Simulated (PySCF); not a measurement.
B3LYP-D3(BJ)/def2-SVP geometry optimisation, gas phase with PySCF 2.14 and geomeTRIC: trans-Ag(NH3)2(CN)2, charge 0, multiplicity 2. Start (GFN2-xTB, shaken):

```
13

Ag    0.0047    0.0079    0.0454
N     2.5457   -0.0174   -0.0399
H     2.9484    0.8106    0.4546
H     2.8793    0.0321   -0.9789
H     2.9363   -0.8666    0.3981
C     0.0158    2.0430    0.0428
N    -0.0361    3.1957    0.0152
N    -2.5536   -0.0117   -0.0208
H    -2.9275    0.0456    0.8777
H    -2.9166   -0.8348   -0.4627
H    -2.9300    0.8020   -0.5488
C    -0.0206   -2.0404    0.0471
N    -0.0289   -3.1948    0.0467
```

```
step  E − E(start) / kcal mol⁻¹  largest force / Eh bohr⁻¹
   0                       0.00                    0.04394
   1                      -6.06                    0.00497
   2                      -7.54                    0.00744
   3                      -7.72                    0.00177
   4                      -7.74                    0.00052
   5                      -7.74                    0.00057
   6                      -7.75                    0.00085
   7                      -7.76                    0.00056
   8                      -7.76                    0.00033
```

The optimisation met its thresholds. End point:

```
13

Ag   -0.0062   -0.0062   -0.0023
N     2.3083   -0.0064    0.0133
H     2.6646    0.8106    0.5108
H     2.6448    0.0310   -0.9500
H     2.6581   -0.8623    0.4460
C    -0.0057    2.0792   -0.0116
N    -0.0112    3.2449   -0.0224
N    -2.3198    0.0048   -0.0362
H    -2.6681    0.0563    0.9220
H    -2.6715   -0.8528   -0.4641
H    -2.6626    0.8191   -0.5475
C    -0.0059   -2.0906    0.0092
N    -0.0079   -3.2564    0.0094
```

Metal–donor distances, start → end: N2 2.543 → 2.315 Å, C6 2.035 → 2.085 Å, N8 2.559 → 2.314 Å, C12 2.049 → 2.084 Å.

No frequencies were computed, so the end point may be a saddle point.

The job took 2.4 min on one thread of Arm Neoverse V2 (shared host), with 145 basis functions and a peak of 0.53 GiB, launched as `OMP_NUM_THREADS=1 python lf_run.py task.json out`.
